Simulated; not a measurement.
Bk II, configuration [Rn] 5f9 7s1. All-electron calculation, Dirac Kohn-Sham, Slater X-alpha with alpha = 0.759, spin-unpolarised, spherical densities, finite nucleus; open shells are shared between the two j in proportion to 2j + 1; Fermi nuclear charge, rms radius 5.82 fm (estimated from 0.836 A^(1/3) + 0.57 fm). Program: a radial shooting solver on a logarithmic mesh with Libxc functionals.

Unscreened Slater integrals over Kohn-Sham orbitals (cm^-1). Large and small components are both included.

| integral | value |
|---|---|
| F0(7s1/2,7s1/2) | 55116 |
| F0(7s1/2,5f7/2) | 69491 |
| G3(7s1/2,5f7/2) | 4431.4 |
| F0(7s1/2,5f5/2) | 69724 |
| G3(7s1/2,5f5/2) | 4066.3 |
| F0(7s1/2,6p3/2) | 67154 |
| G1(7s1/2,6p3/2) | 8568.3 |
| F0(5f7/2,5f7/2) | 162470 |
| F2(5f7/2,5f7/2) | 78857 |
| F4(5f7/2,5f7/2) | 50956 |
| F6(5f7/2,5f7/2) | 37232 |
| F0(5f7/2,5f5/2) | 165340 |
| F2(5f7/2,5f5/2) | 80423 |
| F4(5f7/2,5f5/2) | 52027 |
| G2(5f7/2,5f5/2) | 80303 |
| G4(5f7/2,5f5/2) | 51967 |
| G6(5f7/2,5f5/2) | 37996 |
| F0(5f7/2,6p3/2) | 127630 |
| F2(5f7/2,6p3/2) | 55078 |
| G2(5f7/2,6p3/2) | 36425 |
| G4(5f7/2,6p3/2) | 26590 |
| F0(5f5/2,5f5/2) | 168350 |
| F2(5f5/2,5f5/2) | 82138 |
| F4(5f5/2,5f5/2) | 53217 |
| F0(5f5/2,6p3/2) | 128940 |
| F2(5f5/2,6p3/2) | 54681 |
| G2(5f5/2,6p3/2) | 34895 |
| G4(5f5/2,6p3/2) | 25673 |
| F0(6p3/2,6p3/2) | 112850 |
| F2(6p3/2,6p3/2) | 61351 |

Run time: the calculation behind this took 0.21 s (wall time) on one thread (processor not recorded).
